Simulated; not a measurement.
Input (B3LYP-D3(BJ)/def2-TZVP):

Input:
```yaml
crystal:
  periodic: [false, false, false]
  atoms:
    - {symbol: F, position_ang: [-1.11635281, -0.58424810, 0.02514002]}
    - {symbol: S, position_ang: [0.00367170, 0.66425688, -0.02689781]}
    - {symbol: F, position_ang: [1.10982535, -0.59665303, 0.02267831]}
basis:
  gaussian:
    orbitals: def2-TZVP
hamiltonian:
  xc: b3lyp
  dispersion: d3bj
magnetization: {spin_polarized: true, initial_magnetization: 2}
phonons: {temperatures: {t_min: 298.15, t_max: 298.15, t_step: 100}}
```

Output:

```
WARN dft: RAYON_NUM_THREADS=1 ignored (pool sized by the plan → 1); use --threads N
Functional definition: B3LYP
integrals: 0.02 GiB planned
583 factors; their error is unknown
mean field: 0.33 GiB planned
mean field evaluation 1: about -16266.1606 eV, gradient 3.1e1 eV
mean field evaluation 2: about -16254.0114 eV, gradient 7.0e1 eV
mean field evaluation 4: about -16268.9775 eV, gradient 9.4e-1 eV
mean field evaluation 8: about -16269.0174 eV, gradient 1.3e-1 eV
mean field evaluation 16: about -16269.0174 eV, gradient 4.1e-5 eV
mean field -16269.01741752 eV, -597.8753625578 hartree, gradient 3.8e-5 eV, S^2 2.005693; 0 other end points of the search recorded, 0 dependent functions left out
the calculation of the forces begins
reference -16269.01757127 eV, -597.8753682080 hartree; 18, 16 occupied and 81, 83 virtual orbitals, 583 factors
these checks for a lower state are left out or cut short: stability, starts, cluster_reference, orbital_swaps, neighbouring_geometries, increment
integrals: 0.02 GiB planned
583 factors; their error is unknown
mean field: 0.33 GiB planned
mean field -16269.01739211 eV, -597.8753616239 hartree, gradient 1.5e-6 eV, S^2 2.005684; 0 other end points of the search recorded, 0 dependent functions left out
the calculation of the forces begins
reference -16269.01754585 eV, -597.8753672739 hartree; 18, 16 occupied and 81, 83 virtual orbitals, 583 factors
these checks for a lower state are left out or cut short: stability, starts, cluster_reference, orbital_swaps, neighbouring_geometries, increment
integrals: 0.02 GiB planned
583 factors; their error is unknown
mean field: 0.33 GiB planned
mean field -16269.01739438 eV, -597.8753617074 hartree, gradient 2.0e-6 eV, S^2 2.005703; 0 other end points of the search recorded, 0 dependent functions left out
the calculation of the forces begins
reference -16269.01754814 eV, -597.8753673579 hartree; 18, 16 occupied and 81, 83 virtual orbitals, 583 factors
these checks for a lower state are left out or cut short: stability, starts, cluster_reference, orbital_swaps, neighbouring_geometries, increment
integrals: 0.02 GiB planned
583 factors; their error is unknown
mean field: 0.33 GiB planned
mean field evaluation 32: about -16268.9817 eV, gradient 1.1e-1 eV
mean field -16269.01739950 eV, -597.8753618955 hartree, gradient 8.5e-7 eV, S^2 2.005688; 0 other end points of the search recorded, 0 dependent functions left out
the calculation of the forces begins
reference -16269.01755326 eV, -597.8753675462 hartree; 18, 16 occupied and 81, 83 virtual orbitals, 583 factors
these checks for a lower state are left out or cut short: stability, starts, cluster_reference, orbital_swaps, neighbouring_geometries, increment
integrals: 0.02 GiB planned
583 factors; their error is unknown
mean field: 0.33 GiB planned
mean field -16269.01740565 eV, -597.8753621215 hartree, gradient 9.1e-7 eV, S^2 2.005699; 0 other end points of the search recorded, 0 dependent functions left out
the calculation of the forces begins
reference -16269.01755938 eV, -597.8753677712 hartree; 18, 16 occupied and 81, 83 virtual orbitals, 583 factors
these checks for a lower state are left out or cut short: stability, starts, cluster_reference, orbital_swaps, neighbouring_geometries, increment
integrals: 0.02 GiB planned
583 factors; their error is unknown
mean field: 0.32 GiB planned
mean field -16269.01738657 eV, -597.8753614203 hartree, gradient 2.0e-6 eV, S^2 2.005705; 0 other end points of the search recorded, 0 dependent functions left out
the calculation of the forces begins
reference -16269.01754033 eV, -597.8753670708 hartree; 18, 16 occupied and 81, 83 virtual orbitals, 583 factors
these checks for a lower state are left out or cut short: stability, starts, cluster_reference, orbital_swaps, neighbouring_geometries, increment
integrals: 0.02 GiB planned
583 factors; their error is unknown
mean field: 0.33 GiB planned
mean field -16269.01738397 eV, -597.8753613250 hartree, gradient 1.9e-6 eV, S^2 2.005682; 0 other end points of the search recorded, 0 dependent functions left out
the calculation of the forces begins
reference -16269.01753772 eV, -597.8753669749 hartree; 18, 16 occupied and 81, 83 virtual orbitals, 583 factors
Total energy: -16269.06720373 eV, -597.8771921672 hartree
Atom 0 at    -1.116353    -0.584248     0.025140 Å, force     0.000026    -0.000038     0.000002 eV/Å
Atom 1 at     0.003672     0.664257    -0.026898 Å, force     0.000000     0.000076    -0.000003 eV/Å
Atom 2 at     1.109825    -0.596653     0.022678 Å, force    -0.000026    -0.000038     0.000002 eV/Å
Dipole moment:     0.002176     0.393731    -0.015943 e Å
Vibrations: 148.33 466.25 720.89 cm⁻¹, zero-point energy 0.082789 eV
```
